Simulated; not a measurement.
Molecular dynamics of Al9N

Input file:

```yaml
accuracy: low
crystal:
  lattice:
    - [12.15, 0.0, 0.0]
    - [0.0, 5.727565, 0.0]
    - [0.0, 0.0, 17.863782]
  atoms:
    - { symbol: Al, position: [0.0, 0.0, 0.0559792] }
    - { symbol: Al, position: [0.3333333, 0.0, 0.0559792] }
    - { symbol: Al, position: [0.6666667, 0.0, 0.0559792] }
    - { symbol: Al, position: [0.0, 0.5, 0.0559792] }
    - { symbol: Al, position: [0.3333333, 0.5, 0.0559792] }
    - { symbol: Al, position: [0.6666667, 0.5, 0.0559792] }
    - { symbol: Al, position: [0.1666667, 0.25, 0.1361353] }
    - { symbol: Al, position: [0.5, 0.25, 0.1361353] }
    - { symbol: Al, position: [0.8333333, 0.25, 0.1361353] }
    - { symbol: Al, position: [0.1666667, 0.75, 0.1361353] }
    - { symbol: Al, position: [0.5, 0.75, 0.1361353] }
    - { symbol: Al, position: [0.8333333, 0.75, 0.1361353] }
    - { symbol: Al, position: [0.0, 0.0, 0.2162914] }
    - { symbol: Al, position: [0.3333333, 0.0, 0.2162914] }
    - { symbol: Al, position: [0.6666667, 0.0, 0.2162914] }
    - { symbol: Al, position: [0.0, 0.5, 0.2162914] }
    - { symbol: Al, position: [0.3333333, 0.5, 0.2162914] }
    - { symbol: Al, position: [0.6666667, 0.5, 0.2162914] }
    - { symbol: "N", position: [0.3329057, 0.5066574, 0.4922021] }
    - { symbol: "N", position: [0.4275559, 0.5069112, 0.4978001] }
basis:
  ecutwfc: 420.0
kpoints:
  mp_grid: { grid: [1, 2, 1] }
hamiltonian:
  xc: pbesol
  pseudopotentials: { kind: paw, paw: { folder: soft_1 } }
scf:
  occupations: { method: fermi_dirac, width: 0.05 }
  lower_state_search: "off"
md:
  timestep: 1
  n_steps: 500
  ensemble: nve
  initial_velocities: zero
  seed: 785151
  initial_site_velocities:
    - { site: 18, velocity: [0.0, 0.0, -0.032144] }
    - { site: 19, velocity: [0.0, 0.0, -0.032144] }
  constraints: [{ sites: [0, 1, 2, 3, 4, 5] }]
```

Command:

```bash
$ dft run input.yaml --threads 1 --pin off --max-ram 3072MiB --backend cpu --events-out ev --progress --plain --runs-dir out
```

It starts from an unrelaxed structure (largest force component 6.42 eV/Å).

Output, in part (step lines):

```
md step     0: t =     0.00 fs  T =   828.9 K  F+E_penalty+E_count = -10186.70787445 eV  E_kin = 1.499974 eV  conserved = -10185.20790066 eV  (13 SCF iters)
md step     1: t =     1.00 fs  T =   843.8 K  F+E_penalty+E_count = -10186.73586208 eV  E_kin = 1.527031 eV  conserved = -10185.20883138 eV  (7 SCF iters)
md step     2: t =     2.00 fs  T =   880.5 K  F+E_penalty+E_count = -10186.80473627 eV  E_kin = 1.593330 eV  conserved = -10185.21140613 eV  (9 SCF iters)
md step     3: t =     3.00 fs  T =   917.2 K  F+E_penalty+E_count = -10186.87458837 eV  E_kin = 1.659889 eV  conserved = -10185.21469930 eV  (9 SCF iters)
md step     4: t =     4.00 fs  T =   928.4 K  F+E_penalty+E_count = -10186.89678548 eV  E_kin = 1.680146 eV  conserved = -10185.21663990 eV  (9 SCF iters)
md step     5: t =     5.00 fs  T =   901.9 K  F+E_penalty+E_count = -10186.84687322 eV  E_kin = 1.632125 eV  conserved = -10185.21474820 eV  (6 SCF iters)
md step     6: t =     6.00 fs  T =   856.2 K  F+E_penalty+E_count = -10186.75892473 eV  E_kin = 1.549480 eV  conserved = -10185.20944434 eV  (6 SCF iters)
md step     7: t =     7.00 fs  T =   832.9 K  F+E_penalty+E_count = -10186.71346726 eV  E_kin = 1.507282 eV  conserved = -10185.20618562 eV  (4 SCF iters)
[... lines left out ...]
md step   500: t =   500.00 fs  T =   801.2 K  F+E_penalty+E_count = -10186.66611981 eV  E_kin = 1.449885 eV  conserved = -10185.21623480 eV  (9 SCF iters)
```

The steps, from the saved trajectory:

```json
{"time (fs)": "0", "T (K)": "829", "potential energy less start (eV)": "0.000", "conserved less start (meV/atom)": "0.00"}
{"time (fs)": "16", "T (K)": "896", "potential energy less start (eV)": "-0.126", "conserved less start (meV/atom)": "-0.17"}
{"time (fs)": "32", "T (K)": "998", "potential energy less start (eV)": "-0.315", "conserved less start (meV/atom)": "-0.43"}
{"time (fs)": "48", "T (K)": "1001", "potential energy less start (eV)": "-0.314", "conserved less start (meV/atom)": "-0.16"}
{"time (fs)": "64", "T (K)": "958", "potential energy less start (eV)": "-0.232", "conserved less start (meV/atom)": "0.04"}
{"time (fs)": "80", "T (K)": "829", "potential energy less start (eV)": "-0.003", "conserved less start (meV/atom)": "-0.08"}
{"time (fs)": "96", "T (K)": "546", "potential energy less start (eV)": "0.513", "conserved less start (meV/atom)": "0.03"}
{"time (fs)": "112", "T (K)": "807", "potential energy less start (eV)": "0.037", "conserved less start (meV/atom)": "-0.07"}
{"time (fs)": "128", "T (K)": "573", "potential energy less start (eV)": "0.463", "conserved less start (meV/atom)": "-0.04"}
{"time (fs)": "144", "T (K)": "463", "potential energy less start (eV)": "0.662", "conserved less start (meV/atom)": "0.02"}
{"time (fs)": "160", "T (K)": "429", "potential energy less start (eV)": "0.724", "conserved less start (meV/atom)": "0.04"}
{"time (fs)": "176", "T (K)": "502", "potential energy less start (eV)": "0.593", "conserved less start (meV/atom)": "0.03"}
{"time (fs)": "192", "T (K)": "630", "potential energy less start (eV)": "0.360", "conserved less start (meV/atom)": "0.00"}
{"time (fs)": "208", "T (K)": "725", "potential energy less start (eV)": "0.186", "conserved less start (meV/atom)": "-0.10"}
{"time (fs)": "224", "T (K)": "727", "potential energy less start (eV)": "0.180", "conserved less start (meV/atom)": "-0.24"}
{"time (fs)": "240", "T (K)": "670", "potential energy less start (eV)": "0.281", "conserved less start (meV/atom)": "-0.32"}
{"time (fs)": "256", "T (K)": "644", "potential energy less start (eV)": "0.328", "conserved less start (meV/atom)": "-0.35"}
{"time (fs)": "272", "T (K)": "660", "potential energy less start (eV)": "0.299", "conserved less start (meV/atom)": "-0.35"}
{"time (fs)": "288", "T (K)": "699", "potential energy less start (eV)": "0.229", "conserved less start (meV/atom)": "-0.28"}
{"time (fs)": "304", "T (K)": "613", "potential energy less start (eV)": "0.390", "conserved less start (meV/atom)": "-0.02"}
{"time (fs)": "320", "T (K)": "444", "potential energy less start (eV)": "0.696", "conserved less start (meV/atom)": "0.03"}
{"time (fs)": "336", "T (K)": "561", "potential energy less start (eV)": "0.477", "conserved less start (meV/atom)": "-0.39"}
{"time (fs)": "352", "T (K)": "751", "potential energy less start (eV)": "0.133", "conserved less start (meV/atom)": "-0.38"}
{"time (fs)": "368", "T (K)": "662", "potential energy less start (eV)": "0.301", "conserved less start (meV/atom)": "-0.08"}
{"time (fs)": "384", "T (K)": "699", "potential energy less start (eV)": "0.235", "conserved less start (meV/atom)": "0.00"}
{"time (fs)": "400", "T (K)": "873", "potential energy less start (eV)": "-0.085", "conserved less start (meV/atom)": "-0.23"}
{"time (fs)": "416", "T (K)": "810", "potential energy less start (eV)": "0.025", "conserved less start (meV/atom)": "-0.47"}
{"time (fs)": "432", "T (K)": "577", "potential energy less start (eV)": "0.455", "conserved less start (meV/atom)": "-0.08"}
{"time (fs)": "448", "T (K)": "582", "potential energy less start (eV)": "0.446", "conserved less start (meV/atom)": "-0.01"}
{"time (fs)": "464", "T (K)": "766", "potential energy less start (eV)": "0.104", "conserved less start (meV/atom)": "-0.47"}
{"time (fs)": "480", "T (K)": "737", "potential energy less start (eV)": "0.161", "conserved less start (meV/atom)": "-0.27"}
{"time (fs)": "496", "T (K)": "671", "potential energy less start (eV)": "0.286", "conserved less start (meV/atom)": "-0.01"}
```

The run went to its last step. The conserved energy stayed within 0.48 meV per atom of its start (net change -0.42 meV per atom), so the integration is sound. A run of 0.5 ps of so small a system gives no equilibrium averages. Limits of this set-up: coarse k mesh, thin slab, slab without dipole correction, no dispersion correction for a molecule that may bind weakly, PAW files made for another functional, low accuracy level.

Mean squared displacements from the first frame to the last: Al 0.29 Å², N 9.16 Å².

Last frame:

```xyz
20
Lattice="12.1500 0.0000 0.0000 0.0000 5.7276 0.0000 0.0000 0.0000 17.8638" Properties=species:S:1:pos:R:3
Al 0.000 0.000 1.000
Al 4.050 0.000 1.000
Al 8.100 0.000 1.000
Al 0.000 2.864 1.000
Al 4.050 2.864 1.000
Al 8.100 2.864 1.000
Al 2.035 1.608 2.474
Al 6.439 1.623 3.097
Al 10.368 1.584 2.890
Al 2.180 4.223 2.823
Al 6.072 4.221 1.944
Al 10.392 4.407 3.436
Al 0.480 0.113 4.296
Al 4.518 -0.111 3.930
Al 8.062 -0.283 4.321
Al 0.321 2.883 4.166
Al 4.961 3.023 4.492
Al 8.404 2.753 4.427
N 7.107 3.026 8.796
N 8.145 2.880 8.428
```

Run time: 28 min on 1 thread of AMD EPYC 9R45 96-Core Processor (Zen 5) (shared host), peak memory 1.2 GiB.
